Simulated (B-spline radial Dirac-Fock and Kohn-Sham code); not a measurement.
X-ray scattering factor of Np⁴⁰⁺

System: the Np⁴⁰⁺ ion in the configuration [Kr] 4d10 4f7.

Level of theory: Dirac-Fock densities; a radial B-spline solver. f₀ is the Fourier transform of the spherical electron density, S the Waller-Hartree incoherent function, and s = sin θ/λ.

```tsv
s (Å⁻¹)	f₀	S
0	53.000	0.000
0.03	52.978	0.016
0.04	52.961	0.029
0.06	52.911	0.065
0.07	52.879	0.089
0.09	52.800	0.147
0.12	52.646	0.260
0.16	52.373	0.460
0.2	52.026	0.713
0.26	51.369	1.189
0.34	50.256	1.988
0.44	48.524	3.211
0.58	45.583	5.236
0.75	41.473	7.973
0.97	35.848	11.595
1.25	29.169	15.894
1.63	22.232	20.931
2.11	17.093	26.245
2.73	13.712	31.689
3.54	10.572	36.660
4.6	7.319	40.859
5.96	5.246	44.375
7.73	4.133	47.255
```

f₀ starts at the number of electrons, 53, and has fallen to half at s ≈ 1.40 Å⁻¹. The sum of ⟨r²⟩ over the electrons is 3.351 bohr².

Values without a named source are computed, but for edge energies of neutral atoms, which are taken from tables.
